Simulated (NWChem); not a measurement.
Molecule: AlNH$_{5}$Cl; SMILES of its parts N.[AlH2][Cl]

```xyz
8

Al    -0.8194    -0.4295     0.0000
H     -1.4911    -0.8317     1.3903
H     -1.4911    -0.8317    -1.3903
Cl     0.2583     1.4377     0.0000
N      0.8315    -1.6565     0.0000
H      1.4117    -1.4738    -0.8213
H      0.5990    -2.6514     0.0000
H      1.4117    -1.4738     0.8213
```
Atoms are numbered in this order, from 1.

Results from NWChem. Pople sets run with spherical d functions. The geometry was optimised at PBE0/def2-SVP. B3LYP is NWChem's, with the RPA form of VWN correlation.

For level B3LYP/6-31G*:

| Quantity | Result |
|---|---|
| highest occupied level (eV) | -7.22 |
| orbital gap (eV) | 7.04 |

Q: Estimate the same quantities for level LDA (Slater exchange, VWN5)/6-31G*.

A: 
| Quantity | Result |
|---|---|
| highest occupied level (eV) | -6.16 |
| orbital gap (eV) | 5.29 |
